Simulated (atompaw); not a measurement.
# PBEsol PAW (atompaw) dataset for Ga, scalar-relativistic all-electron reference.

Ga (Z = 31), PAW, made with atompaw 4.2.0.5 (PBEsol, scalar-relativistic). Core [Ar], reference 3d10 4s2 4p1. Waves: 4s (bound): rc 2.00 bohr; 4s channel at 0.35 Ry: rc 3.00 bohr; 4p (bound): rc 3.00 bohr; 4p channel at 0.2 Ry: rc 3.00 bohr; 3d (bound): rc 1.05 bohr; 3d channel at -0.6 Ry: rc 1.05 bohr. Local part: bessel scheme, radius 2.20 bohr. Core correction: smooth core density matched at 2.20 bohr. Augmentation charge: besselshape compensation charge, radius 2.25 bohr; PAW radius 3.00 bohr; waves and projectors: custom polynom vanderbiltortho.

All-electron outer shells of the reference configuration (PBEsol, scalar-relativistic, ld1.x):

| shell | level (eV) | outermost node (bohr) | outermost maximum (bohr) |
| --- | --- | --- | --- |
| 3s | -147.78 | 0.27 | 0.56 |
| 3p | -98.68 | 0.24 | 0.56 |
| 3d | -19.16 | – | 0.53 |
| 4s | -8.96 | 0.81 | 1.90 |
| 4p | -2.57 | 0.87 | 2.53 |

What the tests gave:

```
Cutoffs needed                                           : 160 Ry and 230 Ry (the cutoffs (Ry, on a coarse ladder) from which the occupation-weighted sum of valence levels, in a spherical-Bessel basis at the reference potential, stays within 10 and 1 mRy of its value at 400 Ry)
Ghost test                                               : no extra level below or beside the all-electron valence levels (s, p, d, f tested) (spherical-Bessel basis up to 400 Ry, 20 bohr box)
Lowest eigenvalue of the overlap operator                : 0.02 (s channel)
Overlap eigenvalues printed by atompaw (projector basis) : 0.00462, 0.341, 2.09, 16.2, 304, 783
Share of each valence orbital outside the PAW sphere     : 4s 20 %, 4p 52 %, 3d 0 %
```

Generation and tests took about 5.6 s on one core of a shared server CPU.
